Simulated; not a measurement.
Pu11+, configuration [Hg] 6p3 (not the ground configuration). Calculated with a radial shooting solver on a logarithmic mesh with Libxc functionals: scalar-relativistic Kohn-Sham, PBE, spin-polarised, spherical densities, finite nucleus; open shells are filled with parallel spins first (spin-orbit coupling, left out, can overturn this in heavy ions); Fermi nuclear charge, rms radius 5.8948 fm.

Radial electron density D(r) = 4 pi r^2 rho(r):

r (bohr),D(r) (e/bohr),spin D(r)
0.001452,39.05,-0.000154
0.001936,54.16,-0.000102
0.002582,72.79,0.000142
0.003444,93.84,0.000874
0.004557,114.1,0.00268
0.006078,130.2,0.00700
0.008106,136.7,0.0163
0.01081,131.8,0.0346
0.01431,122.1,0.0648
0.01908,122.1,0.106
0.02545,144.5,0.140
0.03394,177.1,0.125
0.04527,183.5,0.0443
0.0599,157.7,-0.00718
0.07989,150.4,0.118
0.1066,177.3,0.260
0.1421,158.7,0.0705
0.188,112.9,0.0785
0.2508,124.9,0.492
0.3345,116.2,0.105
0.4461,61.73,0.361
0.595,42.37,1.06
0.7873,31.86,-0.0249
1.05,15.62,1.45
1.401,7.259,3.34
1.868,2.103,1.50
2.472,0.2168,0.182
3.297,0.004612,0.00424

D(r) has 4 maxima, at r = 0.00824, 0.0411, 0.115, 0.283 bohr, and minima at 0.0167, 0.0726, 0.202 bohr, inside which lie 1.83, 10.84, 30.11 electrons.

The run behind this took 0.22 s of wall time on one thread (processor not recorded).
